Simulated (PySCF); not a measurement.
C$_{3}$H$_{7}$O$_{2}$, charge -1, singlet, at a GFN2-xTB geometry (a state made from the parent by changing its charge) (in this run its highest filled SCF level lies above zero, so its values depend strongly on the basis, on diffuse functions most of all); PySCF with CAMB3LYP/6-31G.

The PySCF input:
```python
from pyscf import gto, scf, dft

mol = gto.Mole()
mol.atom = '''
    C     1.161482    1.074409   -0.013542
    C     0.580902   -0.378986    0.119928
    O     0.952450   -1.036895    1.184361
    C    -0.990238   -0.236304    0.049198
    O    -1.467246    0.336971   -1.172644
    H     0.900451    1.650040    0.874144
    H     2.247062    1.024744   -0.084834
    H     0.761019    1.566734   -0.899474
    H     0.855507   -0.890544   -0.871394
    H    -1.315489    0.378829    0.901202
    H    -1.413624   -1.242238    0.177075
    H    -2.429437    0.357119   -1.123969
'''
mol.basis = '6-31g'
mol.charge = -1
mol.spin = 0
mol.verbose = 4
mol.build()

mf = dft.RKS(mol)
mf.xc = 'camb3lyp'
mf.kernel()
```

Output, abridged:

```
PySCF version 2.14.0

[INPUT] verbose = 4
[INPUT] num. atoms = 12
[INPUT] num. electrons = 42
[INPUT] charge = -1
[INPUT] spin (= nelec alpha-beta = 2S) = 0
[INPUT] symmetry False subgroup None
[INPUT] Mole.unit = angstrom
[INPUT] Symbol           X                Y                Z      unit          X                Y                Z       unit  Magmom
[INPUT]  1 C      1.161482000000   1.074409000000  -0.013542000000 AA    2.194882878612   2.030338755768  -0.025590671179 Bohr   0.0
[INPUT]  2 C      0.580902000000  -0.378986000000   0.119928000000 AA    1.097745685212  -0.716179745044   0.226631074667 Bohr   0.0
[INPUT]  3 O      0.952450000000  -1.036895000000   1.184361000000 AA    1.799869647342  -1.959447569931   2.238117922616 Bohr   0.0
[INPUT]  4 C     -0.990238000000  -0.236304000000   0.049198000000 AA   -1.871278618137  -0.446549842139   0.092970745876 Bohr   0.0
[INPUT]  5 O     -1.467246000000   0.336971000000  -1.172644000000 AA   -2.772693097364   0.636782901921  -2.215976001614 Bohr   0.0
[INPUT]  6 H      0.900451000000   1.650040000000   0.874144000000 AA    1.701605778591   3.118123694577   1.651892753432 Bohr   0.0
[INPUT]  7 H      2.247062000000   1.024744000000  -0.084834000000 AA    4.246331764917   1.936485507791  -0.160313026051 Bohr   0.0
[INPUT]  8 H      0.761019000000   1.566734000000  -0.899474000000 AA    1.438117485590   2.960698170044  -1.699759516167 Bohr   0.0
[INPUT]  9 H      0.855507000000  -0.890544000000  -0.871394000000 AA    1.616673927648  -1.682884261875  -1.646696006589 Bohr   0.0
[INPUT] 10 H     -1.315489000000   0.378829000000   0.901202000000 AA   -2.485913929878   0.715883058043   1.703024962910 Bohr   0.0
[INPUT] 11 H     -1.413624000000  -1.242238000000   0.177075000000 AA   -2.671362203112  -2.347489601527   0.334623253507 Bohr   0.0
[INPUT] 12 H     -2.429437000000   0.357119000000  -1.123969000000 AA   -4.590970566885   0.674857103879  -2.123993582501 Bohr   0.0

nuclear repulsion = 182.882977318185
number of shells = 39
number of NR pGTOs = 138
number of NR cGTOs = 59
basis = 6-31g
ecp = {}

******** <class 'pyscf.dft.rks.RKS'> ********
method = RKS
initial guess = minao
damping factor = 0
level_shift factor = 0
DIIS = <class 'pyscf.scf.diis.CDIIS'>
diis_start_cycle = 1
diis_space = 8
diis_damp = 0
SCF conv_tol = 1e-09
SCF conv_tol_grad = None
SCF max_cycles = 50
direct_scf = True
direct_scf_tol = 1e-13
XC library pyscf.dft.libxc version 7.1.2
    S. Lehtola, C. Steigemann, M. J. T. Oliveira, and M. A. L. Marques,  SoftwareX 7, 1–5 (2018)
XC functionals = camb3lyp
    T. Yanai, D. P. Tew, and N. C. Handy,  Chem. Phys. Lett. 393, 51 (2004)
radial grids:
    Treutler-Ahlrichs [JCP 102, 346 (1995); DOI:10.1063/1.469408] (M4) radial grids

becke partition: Becke, JCP 88, 2547 (1988); DOI:10.1063/1.454033
pruning grids: <function nwchem_prune>
grids dens level: 3
symmetrized grids: False
atomic radii adjust function: <function treutler_atomic_radii_adjust>
small_rho_cutoff = 0
Set gradient conv threshold to 3.16228e-05
Initial guess from minao.
tot grids = 139176
init E= -269.134843673263
  HOMO = -0.303452898821991  LUMO = 0.054846268746046  gap/eV = 9.74982
cycle= 1 E= -268.460720321778  delta_E= 0.674  |g|=  1.1  |ddm|= 3.08
  HOMO = 0.244482096380935  LUMO = 0.277971038182192  gap/eV = 0.91128
cycle= 2 E= -268.125031350533  delta_E= 0.336  |g|=  1.7  |ddm|= 5.72
  HOMO = -0.00521898573116486  LUMO = 0.277476153301608  gap/eV = 7.69253
cycle= 3 E= -268.707995192741  delta_E= -0.583  |g|= 0.222  |ddm|= 4.43
  HOMO = 0.00966986753208365  LUMO = 0.263099113528112  gap/eV = 6.89616
cycle= 4 E= -268.717120575057  delta_E= -0.00913  |g|= 0.0867  |ddm|= 0.379
  HOMO = 0.00311204608911764  LUMO = 0.268700630455576  gap/eV = 7.22703
cycle= 5 E= -268.718574899895  delta_E= -0.00145  |g|= 0.014  |ddm|= 0.0929
  HOMO = 0.00366992802831811  LUMO = 0.269420478256677  gap/eV = 7.23144
cycle= 6 E= -268.718628994652  delta_E= -5.41e-05  |g|= 0.00437  |ddm|= 0.0257
  HOMO = 0.00277489120890095  LUMO = 0.269745014714317  gap/eV = 7.26463
cycle= 7 E= -268.718636866331  delta_E= -7.87e-06  |g|= 0.000702  |ddm|= 0.0149
  HOMO = 0.00285837122154531  LUMO = 0.269673426952277  gap/eV = 7.26041
cycle= 8 E= -268.718637370653  delta_E= -5.04e-07  |g|= 0.000218  |ddm|= 0.00516
  HOMO = 0.00290297464975176  LUMO = 0.269666006511577  gap/eV = 7.25899
cycle= 9 E= -268.718637404702  delta_E= -3.4e-08  |g|= 0.000106  |ddm|= 0.00134
  HOMO = 0.00290897138904223  LUMO = 0.269660727125825  gap/eV = 7.25868
cycle= 10 E= -268.718637409386  delta_E= -4.68e-09  |g|= 1.53e-05  |ddm|= 0.000392
  HOMO = 0.00290773789196264  LUMO = 0.269662897622017  gap/eV = 7.25878
cycle= 11 E= -268.718637409556  delta_E= -1.7e-10  |g|= 3.27e-06  |ddm|= 9.01e-05
  HOMO = 0.00290778314609375  LUMO = 0.269663093768421  gap/eV = 7.25878
Extra cycle  E= -268.718637409562  delta_E= -6.82e-12  |g|= 2.47e-06  |ddm|= 2.1e-05
converged SCF energy = -268.718637409562
```
